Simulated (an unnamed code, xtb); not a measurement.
# Two structures of ClHSiSn

Structure a: a triplet given by its coordinates. Structure b: a singlet given by its coordinates. Both are isolated molecules in the gas phase, relaxed with PBE0-D3(BJ)/def2-SVP.

a (Å):

| atom | x (Å) | y (Å) | z (Å) |
| --- | --- | --- | --- |
| Cl | -1.5158 | 0.6291 | -1.2286 |
| Si | 0.0592 | 0.5493 | 0.1253 |
| Sn | 2.5295 | 0.7517 | -0.4277 |
| H | -0.6302 | 0.3501 | 1.4455 |

Close contacts (Å): Cl1–Si2 2.08, Si2–Sn3 2.54, Si2–H4 1.50.

b (Å):

```json
{"atom": "Cl", "x (Å)": "1.4136", "y (Å)": "0.7543", "z (Å)": "0.8196"}
{"atom": "Si", "x (Å)": "-0.9166", "y (Å)": "1.0525", "z (Å)": "0.5064"}
{"atom": "Sn", "x (Å)": "0.4749", "y (Å)": "0.6789", "z (Å)": "-1.6091"}
{"atom": "H", "x (Å)": "-0.8591", "y (Å)": "-0.4035", "z (Å)": "-0.2215"}
```

Close contacts (Å): Cl1–Si2 2.37, Cl1–Sn3 2.60, Si2–Sn3 2.56, Si2–H4 1.63, Sn3–H4 2.21.

Q: Estimate E(b) − E(a) at the level CCSD(T)/def2-TZVPP.

A: Calculated at CCSD(T)/def2-TZVPP: E(b) − E(a) = −10.6 kJ/mol, so structure b lies lower.

How the difference moves with the method:

```
               level              geometry  E(b) − E(a) (kJ/mol)  departure from the last row (kJ/mol)  job, with rough time for the two
PBE0-D3(BJ)/def2-SVP  PBE0-D3(BJ)/def2-SVP                    −7.9                                  +2.7             optimisation, 2.7 min
       HF/def2-TZVPP  PBE0-D3(BJ)/def2-SVP                   +74.9                                 +85.5           part of the CCSD(T) run
      MP2/def2-TZVPP  PBE0-D3(BJ)/def2-SVP                   −12.8                                  −2.2           part of the CCSD(T) run
  CCSD(T)/def2-TZVPP  PBE0-D3(BJ)/def2-SVP                   −10.6                                                   single point, 3.5 min
```

HF/def2-TZVPP puts the two in the other order. The largest departure from CCSD(T)/def2-TZVPP is that of HF/def2-TZVPP, 85.5 kJ/mol. At CCSD(T)/def2-TZVPP a singlet with the links of a lies below this triplet. Levels run at GFN2-xTB geometries aren't shown.

With harmonic frequencies from PBE0-D3(BJ)/def2-SVP (ideal gas, rigid rotor, one conformer each, 298.15 K, 1 atm): the zero-point term adds −2.4 kJ/mol; ΔH is −13.8 and ΔG −8.6 kJ/mol.

Open shells are spin-unrestricted. The correlated steps freeze 14 core orbitals; the filled d shell of Sn is correlated, in a basis made for valence electrons. Atoms past krypton carry core potentials in the def2 sets and no spin–orbit term is included. ΔG holds the spin degeneracy. Mirror images aren't counted in ΔG. Run with the unnamed code; the last row on 1 thread of Intel(R) Xeon(R) Processor @ 2.50GHz (Skylake/Cascade Lake) on a shared host.

Run times: 12 timed runs behind this (inputs of 4 atoms), on one thread of Intel Xeon at 2.5 GHz (Skylake/Cascade Lake). The machines were shared with other jobs. The unnamed code was a development build.
